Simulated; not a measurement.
Ideal-gas functions of C2HCl2FZr, SMILES `C#[C][Zr]([F])([Cl])[Cl]` at 500 K and 1 bar, from a frequency run at PBE0-D4/def2-TZVP.

Molar mass 206.16 g/mol, point group Cs (symmetry number 1), electronic degeneracy 1, moments of inertia 385.288, 393.272, 529.763 u Å². Harmonic wavenumbers (cm⁻¹, unscaled): 68, 75, 99, 130, 142, 200, 212, 399, 433, 465, 689, 748, 750, 2084, 3448.

Use S(trans) = R[1.5 ln M + 2.5 ln T − 1.1517]; rotational temperatures θ = 24.2544 K / I; S(rot) = R[ln(√π/σ · √(T³/θAθBθC)) + 1.5]; for each mode x = 1.438777 ν̃/T, S = R[x/(eˣ − 1) − ln(1 − e⁻ˣ)] and H = RT x/(eˣ − 1); 1 cm⁻¹ = 0.0119627 kJ/mol; R = 8.31446 J/(mol·K).

Question: By hand: the entropy, in J/(mol·K).

Answer: Translation 186.1. Rotation: θ = 0.063, 0.0617, 0.0458 K, giving 130.6. Vibration, mode by mode: 21.89, 21.08, 18.78, 16.54, 15.81, 13.02, 12.55, 7.61, 7.00, 6.49, 3.86, 3.38, 3.36, 0.14, 0.00, in all 151.5. Electronic 0.0. Sum 468.2 J/(mol·K).

Question: By hand: H − E and G − E in kJ/mol, counted from the electronic energy.

Answer: Zero-point energy ½ × 9942 × 0.0119627 = 59.5; thermal vibration 34.0; translation, rotation and pV give 4 RT = 16.6. H − E = 110.1 kJ/mol, and G − E = 110.1 − 500 × 468.2/1000 = -124.0 kJ/mol.

Vibration gives 32 % of the entropy, 94.1 J/(mol·K) of it from the modes under 150 cm⁻¹: soft modes count most, and the harmonic formula is weakest for them.

Wall-clock times of runs on this molecule (7 atoms): PBE0-D4/def2-TZVP relaxation, 38 s; PBE0-D4/def2-TZVP vibrational analysis, 2.3 min. They ran on 4 threads of Arm Neoverse V1. The hosts were shared, so the times are rough. The program was a development build.
